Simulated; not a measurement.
C₃H₅FOSi, SMILES `C/C(F)=C1\O[SiH2]1`, relaxed with RKS PBE-D4/def2-SVP in the Gaussian-basis code of the program from a rough embedded geometry. The force threshold is 0.03 eV/Å; the program also tests the step.

Total charge 0; spin multiplicity 1.

Start:

```xyz
11

C     1.063   -0.188    1.591
C     0.251   -0.698    0.459
F     0.114   -2.030    0.388
C    -0.289    0.002   -0.534
O    -0.450    1.324   -0.728
Si   -1.237    0.357   -1.881
H     2.078   -0.511    1.550
H     0.598   -0.443    2.505
H     1.101    0.986    1.587
H    -0.549    0.554   -3.172
H    -2.679    0.647   -1.765
```

How much energy does the relaxation release, and in how many steps? (An estimate is asked.)

The program gave: 57.73 kJ/mol, in 6 steps.

Which bonds change most? (Best estimate.)

Computed: C4–Si6 from 1.685 to 1.791 Å; C4–O5 from 1.346 to 1.418 Å; C1–H9 from 1.175 to 1.106 Å; C1–H8 from 1.057 to 1.111 Å.

Give the relaxed structure. (Best estimate.)

The calculation gave: 
```xyz
11

C     1.063   -0.162    1.613
C     0.283   -0.735    0.481
F     0.198   -2.089    0.468
C    -0.317   -0.036   -0.496
O    -0.371    1.368   -0.691
Si   -1.254    0.501   -1.924
H     2.115   -0.519    1.597
H     0.628   -0.466    2.589
H     1.062    0.943    1.550
H    -0.667    0.541   -3.298
H    -2.740    0.654   -1.890
```
